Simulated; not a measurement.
Reactions of CH₄BFOSi (`O=CB(F)[SiH3]`).

Program: an electronic-structure code. Geometries: PBE0-D4/def2-TZVP. ΔE: electronic, gas phase. CCSD(T)/CBS is the MP2 limit (def2-TZVPP, def2-QZVPP) plus CCSD(T) − MP2 in def2-TZVPP, frozen cores. This one scheme is used for every species, atoms too. DFT in def2-TZVPP. No spin–orbit coupling; open shells (•) take unrestricted orbitals. Spin–orbit coupling would lower the free atoms: a little for B, C, F, O, Si. One conformer a species, not always the lowest.

```json
{"reaction": "`O=CB(F)[SiH3]` + CH₃NH₂ → `CNB(F)[SiH3]` + `C=O`", "B2PLYP (kJ/mol)": "-155", "PBE-D4 (kJ/mol)": "-155", "CCSD(T)/CBS(def2) (kJ/mol)": "-152"}
{"reaction": "`O=CB(F)[SiH3]` + H–F → `O=CB(F)F` + SiH₄", "B2PLYP (kJ/mol)": "-186", "PBE-D4 (kJ/mol)": "-165", "CCSD(T)/CBS(def2) (kJ/mol)": "-171"}
{"reaction": "`O=CB(F)[SiH3]` + `C=N` → `C=NB(F)[SiH3]` + `C=O`", "B2PLYP (kJ/mol)": "-111", "PBE-D4 (kJ/mol)": "-117", "CCSD(T)/CBS(def2) (kJ/mol)": "-102"}
{"reaction": "`O=CB(F)[SiH3]` + `NBN` → `NBNC=O` + `FB[SiH3]`", "B2PLYP (kJ/mol)": "-41", "PBE-D4 (kJ/mol)": "-45", "CCSD(T)/CBS(def2) (kJ/mol)": "-32"}
{"reaction": "`O=CB(F)[SiH3]` + `C=C=C(O)Cl` → `C=C=C(Cl)O[SiH3]` + `O=CBF`", "B2PLYP (kJ/mol)": "-109", "PBE-D4 (kJ/mol)": "-83", "CCSD(T)/CBS(def2) (kJ/mol)": "-106"}
{"reaction": "`O=CB(F)[SiH3]` → B• + C• + F• + 4 H• + O• + Si•", "B2PLYP (kJ/mol)": "3351", "PBE-D4 (kJ/mol)": "3460", "CCSD(T)/CBS(def2) (kJ/mol)": "3373"}
{"reaction": "`O=CB(F)[SiH3]` + `F[SiH2]CS` → `O=CB(F)F` + `[SiH3][SiH2]CS`", "B2PLYP (kJ/mol)": "-39", "PBE-D4 (kJ/mol)": "-51", "CCSD(T)/CBS(def2) (kJ/mol)": "-37"}
{"reaction": "`O=CB(F)[SiH3]` + `OCCO` → `OCCO[SiH3]` + `O=CBF`", "B2PLYP (kJ/mol)": "-115", "PBE-D4 (kJ/mol)": "-86", "CCSD(T)/CBS(def2) (kJ/mol)": "-110"}
{"reaction": "`O=CB(F)[SiH3]` + `OC(O)O` → `OC(O)O[SiH3]` + `O=CBF`", "B2PLYP (kJ/mol)": "-110", "PBE-D4 (kJ/mol)": "-84", "CCSD(T)/CBS(def2) (kJ/mol)": "-107"}
{"reaction": "`O=CB(F)[SiH3]` + H₂O → `O=CB(O)[SiH3]` + H–F", "B2PLYP (kJ/mol)": "-14", "PBE-D4 (kJ/mol)": "-21", "CCSD(T)/CBS(def2) (kJ/mol)": "-17"}
```

Largest T1 diagnostic: 0.016, for `O=CB(O)[SiH3]`.

Wall-clock times of runs on species here (2 to 13 atoms): PBE-D4/def2-TZVPP single point (23 runs), 0.2 to 5.5 s each on 2 to 4 threads; CCSD(T)/def2-QZVPP single point (6 runs), 0.75 to 21 s each on 2 threads, plus one NVIDIA H100 GPU for one of the runs; PBE0-D4/def2-TZVP relaxation (23 runs), 0.76 s to 7.2 min each on 2 to 4 threads; CCSD(T)/def2-TZVPP single point (23 runs), 0.25 s to 4.7 min each on 2 to 4 threads, plus one NVIDIA H100 GPU for one of the runs. They ran on various AMD EPYC, Arm Neoverse and Intel Xeon processors (where recorded). Some hosts and some GPUs were shared, so the times are rough. The program was a development build.
